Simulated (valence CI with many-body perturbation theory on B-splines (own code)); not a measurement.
## E1 transitions of Md⁹⁶⁺

Computed by relativistic CI+MBPT: three valence electrons over a frozen Dirac-Fock core [He], radial functions for each j: 11 s, 11 p, 10 d, 8 f, 5 g, 2 h, with the one-electron correlation potential Σ1, the two-electron term Σ2, the three-electron term Σ3, Breit, model QED; selected CI, second order for the rest, scaled by the run's own slope (own B-spline code, finite nucleus).

The last digits are not significant, and no measured levels were compared; by estimate large intervals hold to a few tenths of a per cent, small ones and those within an open d or f shell to about a per cent.

Lines 1 to 50 of 564 in falling wavelength, among levels below 36130 eV, chosen from the strongest by gf and those to the six lowest levels. Wavelengths and rates use the calculated energies. Electric multipoles are in the length gauge with retardation, E1 and E2 with the static RPA response of the core. Weak lines are less certain than strong ones. Lines between different terms over intervals too small for the method are left out, as are lines whose strength nearly cancels. The highest levels of a list are the least certain.

Levels are named by their leading jj configuration (3d3/2^4 stands for four electrons in 3d with j = 3/2), which in mixed levels can hold well under half, so a name can repeat and another be missing. Letters in brackets count levels of one name in rising energy.

| λ vac (nm) | Upper | Lower | A (s⁻¹) | S (a.u.) with core polarisation | S without |
| --- | --- | --- | --- | --- | --- |
| 45.13 | (2s 2p1/2 5g9/2) J=11/2 | (2s 2p1/2 5f7/2) J=9/2 | 5.20e+08 | 2.83e-01 | 2.83e-01 |
| 27.30 | (2s 2p1/2 5g7/2) J=7/2 [b] | (2s 2p1/2 5f5/2) J=5/2 [b] | 2.07e+09 | 1.66e-01 | 1.66e-01 |
| 27.21 | (2p1/2^2 5g7/2) J=7/2 | (2p1/2^2 5f5/2) J=5/2 | 2.28e+09 | 1.81e-01 | 1.81e-01 |
| 27.15 | (2s 2p1/2 5g7/2) J=7/2 [a] | (2s 2p1/2 5f5/2) J=5/2 [a] | 2.29e+09 | 1.81e-01 | 1.81e-01 |
| 27.09 | (2s^2 5g7/2) J=7/2 | (2s^2 5f5/2) J=5/2 | 2.31e+09 | 1.81e-01 | 1.81e-01 |
| 26.81 | (2s 2p1/2 5g7/2) J=9/2 | (2s 2p1/2 5f5/2) J=7/2 | 2.37e+09 | 2.25e-01 | 2.25e-01 |
| 25.24 | (2p1/2^2 5f7/2) J=7/2 | (2p1/2^2 5d5/2) J=5/2 | 5.05e+09 | 3.21e-01 | 3.21e-01 |
| 24.58 | (2s 2p1/2 5f7/2) J=5/2 | (2s 2p1/2 5d5/2) J=3/2 | 4.87e+09 | 2.14e-01 | 2.14e-01 |
| 24.52 | (2s 2p1/2 5f7/2) J=7/2 [b] | (2s 2p1/2 5d5/2) J=5/2 [b] | 5.06e+09 | 2.95e-01 | 2.95e-01 |
| 24.35 | (2s 2p1/2 5f7/2) J=7/2 [a] | (2s 2p1/2 5d5/2) J=5/2 [a] | 5.60e+09 | 3.20e-01 | 3.20e-01 |
| 24.24 | (2s 2p1/2 5f7/2) J=9/2 | (2s 2p1/2 5d5/2) J=7/2 | 5.70e+09 | 4.01e-01 | 4.01e-01 |
| 23.54 | (2s^2 5f7/2) J=7/2 | (2s^2 5d5/2) J=5/2 | 6.23e+09 | 3.21e-01 | 3.21e-01 |
| 13.15 | (2p1/2^2 4f7/2) J=7/2 | (2p1/2^2 4d5/2) J=5/2 | 9.95e+09 | 8.93e-02 | 8.93e-02 |
| 13.11 | (2s 2p1/2 4f7/2) J=7/2 [b] | (2s 2p1/2 4d5/2) J=5/2 [b] | 8.76e+09 | 7.80e-02 | 7.80e-02 |
| 12.52 | (2s 2p1/2 4f7/2) J=9/2 | (2s 2p1/2 4d5/2) J=7/2 | 1.15e+10 | 1.11e-01 | 1.11e-01 |
| 12.28 | (2s^2 4f7/2) J=7/2 | (2s^2 4d5/2) J=5/2 | 1.21e+10 | 8.86e-02 | 8.86e-02 |
| 11.98 | (2s 2p1/2 5f5/2) J=5/2 [b] | (2s 2p1/2 5d3/2) J=3/2 [b] | 3.64e+10 | 1.85e-01 | 1.85e-01 |
| 11.97 | (2s 2p1/2 5f5/2) J=3/2 | (2s 2p1/2 5d3/2) J=1/2 | 3.25e+10 | 1.10e-01 | 1.10e-01 |
| 11.91 | (2p1/2^2 5f5/2) J=5/2 | (2p1/2^2 5d3/2) J=3/2 | 4.46e+10 | 2.23e-01 | 2.23e-01 |
| 11.81 | (2s 2p1/2 5f5/2) J=5/2 [a] | (2s 2p1/2 5d3/2) J=3/2 [a] | 4.54e+10 | 2.21e-01 | 2.21e-01 |
| 11.81 | (2s^2 5f5/2) J=5/2 | (2s^2 5d3/2) J=3/2 | 4.56e+10 | 2.22e-01 | 2.22e-01 |
| 11.74 | (2s 2p1/2 5f5/2) J=7/2 | (2s 2p1/2 5d3/2) J=5/2 | 4.64e+10 | 2.96e-01 | 2.96e-01 |
| 11.18 | (2p1/2^2 5d5/2) J=5/2 | (2p1/2^2 5p3/2) J=3/2 | 6.97e+10 | 2.89e-01 | 2.89e-01 |
| 11.16 | (2s 2p1/2 5d5/2) J=7/2 | (2s 2p1/2 5p3/2) J=5/2 | 6.99e+10 | 3.84e-01 | 3.84e-01 |
| 11.10 | (2s 2p1/2 5d5/2) J=5/2 [a] | (2s 2p1/2 5p3/2) J=3/2 [a] | 7.10e+10 | 2.87e-01 | 2.87e-01 |
| 11.07 | (2s 2p1/2 5d5/2) J=5/2 [b] | (2s 2p1/2 5p3/2) J=3/2 [b] | 6.06e+10 | 2.43e-01 | 2.43e-01 |
| 11.05 | (2s^2 5d5/2) J=5/2 | (2s^2 5p3/2) J=3/2 | 7.13e+10 | 2.85e-01 | 2.85e-01 |
| 10.87 | (2s 2p1/2 5d5/2) J=3/2 | (2s 2p1/2 5p3/2) J=1/2 | 5.58e+10 | 1.41e-01 | 1.41e-01 |
| 6.246 | (2p1/2^2 4f5/2) J=5/2 | (2p1/2^2 4d3/2) J=3/2 | 5.21e+10 | 3.76e-02 | 3.76e-02 |
| 6.163 | (2s^2 4f5/2) J=5/2 | (2s^2 4d3/2) J=3/2 | 8.83e+10 | 6.12e-02 | 6.12e-02 |
| 6.143 | (2s 2p1/2 4f5/2) J=5/2 [a] | (2s 2p1/2 4d3/2) J=3/2 [a] | 8.81e+10 | 6.05e-02 | 6.05e-02 |
| 6.125 | (2s 2p1/2 4f5/2) J=7/2 | (2s 2p1/2 4d3/2) J=5/2 | 8.94e+10 | 8.11e-02 | 8.11e-02 |
| 5.717 | (2s 2p1/2 4d5/2) J=7/2 | (2s 2p1/2 4p3/2) J=5/2 | 1.87e+11 | 1.38e-01 | 1.38e-01 |
| 5.709 | (2p1/2^2 4d5/2) J=5/2 | (2p1/2^2 4p3/2) J=3/2 | 1.89e+11 | 1.04e-01 | 1.04e-01 |
| 5.623 | (2s^2 4d5/2) J=5/2 | (2s^2 4p3/2) J=3/2 | 1.94e+11 | 1.02e-01 | 1.02e-01 |
| 5.604 | (2s 2p1/2 4d5/2) J=3/2 | (2s 2p1/2 4p3/2) J=1/2 | 1.48e+11 | 5.15e-02 | 5.15e-02 |
| 5.579 | (2s 2p1/2 4d5/2) J=5/2 [b] | (2s 2p1/2 4p3/2) J=3/2 [b] | 1.65e+11 | 8.47e-02 | 8.47e-02 |
| 5.554 | (2s 2p1/2 4d5/2) J=5/2 [a] | (2s 2p1/2 4p3/2) J=3/2 [a] | 1.47e+11 | 7.47e-02 | 7.47e-02 |
| 3.004 | (2s 2p1/2 5d3/2) J=3/2 [b] | (2s 2p1/2 5p1/2) J=1/2 [b] | 1.55e+12 | 8.28e-02 | 8.28e-02 |
| 3.001 | (2s 2p1/2 5d3/2) J=1/2 | (2s 2p1/2 5p1/2) J=1/2 [b] | 2.37e+12 | 6.31e-02 | 6.31e-02 |
| 2.975 | (2p1/2^2 5d3/2) J=3/2 | (2p1/2^2 5p1/2) J=1/2 | 2.89e+12 | 1.50e-01 | 1.50e-01 |
| 2.965 | (2s 2p1/2 5d3/2) J=3/2 [a] | (2s 2p1/2 5p1/2) J=1/2 [a] | 2.87e+12 | 1.48e-01 | 1.48e-01 |
| 2.964 | (2s^2 5d3/2) J=3/2 | (2s^2 5p1/2) J=1/2 | 2.90e+12 | 1.49e-01 | 1.49e-01 |
| 2.957 | (2s 2p1/2 5d3/2) J=5/2 | (2s 2p1/2 5p1/2) J=3/2 | 2.87e+12 | 2.20e-01 | 2.20e-01 |
| 2.937 | (2s 2p1/2 5d3/2) J=3/2 [b] | (2s 2p1/2 5p1/2) J=3/2 | 1.33e+12 | 6.67e-02 | 6.67e-02 |
| 2.921 | (2s 2p1/2 5p3/2) J=1/2 | (2s 2p1/2 5s) J=1/2 [b] | 2.67e+12 | 6.58e-02 | 6.58e-02 |
| 2.911 | (2s 2p1/2 5p3/2) J=3/2 [b] | (2s 2p1/2 5s) J=1/2 [b] | 1.81e+12 | 8.82e-02 | 8.82e-02 |
| 2.900 | (2p1/2^2 5p3/2) J=3/2 | (2p1/2^2 5s) J=1/2 | 3.30e+12 | 1.59e-01 | 1.59e-01 |
| 2.882 | (2s 2p1/2 5p3/2) J=3/2 [a] | (2s 2p1/2 5s) J=1/2 [a] | 3.33e+12 | 1.57e-01 | 1.57e-01 |
| 2.876 | (2s^2 5p3/2) J=3/2 | (2s^2 5s) J=1/2 | 3.38e+12 | 1.59e-01 | 1.59e-01 |

Time and hardware: the calculation behind this took 71 s of wall time on one thread of Arm Neoverse V2. The host was shared, so the time is rough.
